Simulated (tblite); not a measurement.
Species: C₇H₁₃P.
SMILES with atom numbers: `[CH3:1][C:2]#[C:3][PH:4][CH2:5][CH:6]([CH3:7])[CH3:8]` (hydrogens: H9, H10, H11 on C1; H12 on P4; H13, H14 on C5; H15 on C6; H16, H17, H18 on C7; H19, H20, H21 on C8)

Computed geometry: GFN2-xTB, gas phase.

**Question.** List the bond lengths, angles and torsions at this level.

**Answer.** 
```csv
bond,length (pm)
C1–C2,144.6
C2≡C3,120.5
C3–P4,176.5
P4–C5,187.4
C5–C6,153.0
"C6–C7, C6–C8",152.5
"C1–H9, C1–H10, C1–H11",109.0
P4–H12,140.8
"C5–H13, C5–H14",109.4
C6–H15,109.8
C7–H16 and 5 like bonds,108.8
```

Bonds in one row agree within 1 pm and their mean is given. A selection of angles:
```csv
angle,degrees
C1–C2–C3,177.3
C2–C3–P4,173.0
C3–P4–C5,99.3
P4–C5–C6,113.6
C5–C6–C7,110.9
C7–C6–C8,110.4
```

Torsions: C3–P4–C5–C6 -92° (anticlinal); P4–C5–C6–C7 60° (synclinal). The mirror-image conformer, all signs reversed, is as good.

P4 (phosphine phosphorus) is pyramidal (angles 99.3°, 93.9° and 93.5°, sum 286.7°, 0.86 Å off the plane of its three neighbours). The 2 C–P bonds span 1.765 Å (C3–P4, drawn single) to 1.874 Å (P4–C5, drawn single), a spread of 0.109 Å. The 5 C–C bonds span 1.205 Å (C2≡C3, drawn triple) to 1.530 Å (C5–C6, drawn single), a spread of 0.325 Å. Of the pairs four or more bonds apart, P4···H17 is among the closest relative to their van der Waals radii: 2.81 Å, 94 % of the sum of Bondi's values.

Point group: C1 (no symmetry element, even within 0.4 Å). Its GFN2-xTB frequencies are all real (lowest 34 cm⁻¹). One conformer, not necessarily the lowest.
